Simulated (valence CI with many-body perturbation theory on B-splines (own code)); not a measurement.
**Which ion has this spectrum?**

A relativistic CI+MBPT calculation for an atom or ion with 49 electrons gives these levels (cm⁻¹):

```
   J  Parity       E     g
 9/2     odd     0.0  0.81
 3/2     odd   67055  0.80
 5/2     odd  110363  0.80
11/2     odd  174739  0.98
 9/2     odd  209754  0.99
13/2     odd  233298  1.00
 5/2     odd  235240  0.99
 3/2     odd  237715  1.26
 7/2     odd  238682  0.99
15/2     odd  264910  1.02
 7/2     odd  269102  1.06
 1/2     odd  289183  0.23
 5/2     odd  289445  1.09
 3/2     odd  290277  1.04
```

The energies are calculated, and their last digits are not significant.

Question: Which is it?
A. Cf49+
B. No53+
C. Fm51+
D. Lr54+

Answer: C. Fm51+, ground level (4f5/2^3) J=9/2.

Cost: the run behind this took 94 s on one thread of Intel Xeon at 2.3 GHz. The host was shared with other jobs.
